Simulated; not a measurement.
A set of 12 reactions (atomization), with CCSD(T)/CBS values in kJ/mol:

```
                                                        reaction      ΔE
                          `COB(S)S` → B• + C• + 5 H• + O• + 2 S•  3714.8
                               `BrC(Br)I` → 2 Br• + C• + H• + I•  1265.1
`NC([SiH3])[N]1C[O][InH]1` → 2 C• + 9 H• + In• + 2 N• + O• + Si•  5449.5
                              `C=C(S)OC` → 3 C• + 6 H• + O• + S•  4231.7
                 `[OH][Al]([OH])[SeH]` → Al• + 3 H• + 2 O• + Se•  2512.7
                                 `CSc1ccccc1` → 7 C• + 8 H• + S•  7183.3
                        `N/C=N/[SiH2]N` → C• + 7 H• + 3 N• + Si•  4363.0
                    `N[Si]N([SiH3])[SiH3]` → 8 H• + 2 N• + 3 Si•  4273.7
                                 `C[Si]S` → C• + 4 H• + S• + Si•  2337.4
        `C[SiH2][B]1[O][AlH]1` → Al• + B• + C• + 6 H• + O• + Si•  3835.8
          `CO[SiH](Cl)[GeH3]` → C• + Cl• + Ge• + 7 H• + O• + Si•  3976.9
                       `C[C](=N)[GeH3]` → 2 C• + Ge• + 7 H• + N•  3844.0
```

Gas-phase electronic energies from the program, PBE0-D4/def2-TZVP geometries. CBS: MP2 limit from def2 TZ/QZ plus the TZ coupled-cluster correction, frozen cores. Small cases extrapolate CCSD(T) itself. DFT in def2-TZVPP. B3LYP here is the variant with VWN-RPA as its local correlation; programs differ in this. Open shells (•) are unrestricted, without spin–orbit coupling. Spin–orbit coupling would lower the free atoms: a little for Al, B, C, Cl, O, S, Si; clearly for Br, Ge, Se; strongly for I, In. Elements past krypton have def2 core potentials. For Br, Ge, I, In, Se outer-core shells are correlated without core-valence functions, so the limit isn't a true one: a few kJ/mol of doubt a bond, and 10 to 20 or more in all where bonds break to atoms. Scalar relativity is left out up to krypton. One conformer a species, not always the lowest. Close contacts that the SMILES don't draw, and that count in the energies: In···N 2.39 Å in `NC([SiH3])[N]1C[O][InH]1`.

Task: Give the mean, mean absolute and largest difference (level minus CCSD(T)/CBS, kJ/mol) for: r2SCAN-D4, PBE0-D4, B3LYP-D4, ωB97X-V, B2PLYP, PBE0, B3LYP, HF/def2-TZVPP, MP2/def2-TZVPP, SCS-MP2/def2-TZVPP, HF/def2-QZVPP, MP2/def2-QZVPP, HF/CBS(def2), CCSD/CBS(def2). (An estimate is asked.)

Result: the program gave:
```csv
level,mean,mean absolute,largest
r2SCAN-D4,6.1,24.9,80.4
PBE0-D4,0.1,34.6,141.7
B3LYP-D4,-6.5,22.3,-53.3
ωB97X-V,10.6,21.2,35.4
B2PLYP,-52.2,52.2,-107.6
PBE0,-22.4,43.1,102.5
B3LYP,-49.5,50.2,-112.6
HF/def2-TZVPP,-1141.2,1141.2,-1871.0
MP2/def2-TZVPP,-48.5,52.6,-123.1
SCS-MP2/def2-TZVPP,-65.2,65.2,-111.3
HF/def2-QZVPP,-1135.1,1135.1,-1865.1
MP2/def2-QZVPP,18.2,32.2,118.6
HF/CBS(def2),-1134.2,1134.2,-1864.2
CCSD/CBS(def2),-68.4,68.4,-135.9
```

The largest T1 diagnostic in the set is 0.018, for Al• (customary mark 0.045).

CCSD(T)/CBS is a level of theory with its own doubt, and the functionals carry their triple-zeta basis error, so these figures describe this set and don't rank the functionals.

Wall times of runs on species here (5 to 16 atoms): PBE0-D4/def2-TZVPP single point (12 runs), 1.3 to 13 s each on 2 to 4 threads, plus one NVIDIA H100 GPU for 2 of the runs; B3LYP-D4/def2-TZVPP single point (12 runs), 1.9 to 20 s each on 2 to 4 threads, plus one NVIDIA H100 GPU for 2 of the runs; wB97X-V/def2-TZVPP single point (12 runs), 3.4 to 38 s each on 2 to 4 threads, plus one NVIDIA H100 GPU for 2 of the runs; CCSD(T)/def2-QZVPP single point, 23 s on one NVIDIA H100 GPU, with 2 threads; CCSD(T)/def2-TZVPP single point (12 runs), 4.5 s to 4.9 min each on 2 to 4 threads, plus one NVIDIA H100 GPU for 4 of the runs; PBE0-D4/def2-TZVP vibrational analysis (5 runs), 45 s to 4.2 min each on 2 to 4 threads, plus one NVIDIA H100 GPU for one of the runs. They ran on various AMD EPYC and Arm Neoverse processors (where recorded). Some hosts and some GPUs were shared, and the program was a development build.
